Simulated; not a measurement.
**Energy profile**

The step: CH₅AlClNO ([CH3][O][Al]([NH2])[Cl]) → CH₂AlClO ([Cl][Al]1[CH2][O]1) + NH₃ (still joined by a long Al–N bond); bonds formed: Al1–C4, N2–H5; bonds broken: C4–H5; bonds weakened to dative contacts: Al1–N2 (atoms numbered as in the saddle structure below).

Al1  (-0.518, -0.089, 0.868)
N2  (1.069, -0.918, 0.266)
O3  (-1.642, -0.105, -0.409)
C4  (-0.612, 0.831, -0.907)
H5  (0.707, 0.058, -0.467)
Cl6  (-0.704, 0.356, 2.895)
H7  (1.054, -1.839, -0.154)
H8  (1.958, -0.760, 0.721)
H9  (-0.957, 1.869, -0.867)
H10  (-0.354, 0.598, -1.946)
(Å)

Electronic energies by CCSD(T) at an estimated basis limit (MP2 extrapolated from triple and quadruple zeta, plus CCSD(T) − MP2 in triple zeta), on PBE0-D4/def2-TZVP structures; CH5AlClNO, closed shell; no counterpoise correction. Computed with an electronic-structure code (basis: def2-TZVPP and def2-QZVPP); correlated methods freeze the cores. Extrapolation: Hartree–Fock as exp(−7.88 √X), correlation as X^−2.97.

Question: Give the profile in kJ/mol, counted from the start structure. (An estimate is asked for; the value comes from the calculation.)

Answer: The calculation gives:
| point | kJ/mol |
| --- | --- |
| start structure | 0.0 |
| saddle | 273.0 |
| end structure | 172.0 |
| separated: CH2AlClO (linked as [Cl][Al]1[CH2][O]1; Al1, O3, C4, Cl6, H9, H10; singlet) + NH3 (N2, H5, H7, H8; singlet) | 325.2 |

No T1 diagnostic of these runs exceeds 0.014.

For scale, one of the runs: CCSD(T)/def2-TZVPP, 247 basis functions, launched by `dft run in.yaml --threads 4 --pin off --events-out ev --progress --plain --max-ram 9574MiB`. Hardware: 4 CPU threads of an Arm Neoverse V1, shared host. Wall time 2.6 min; peak host memory 5 GiB.
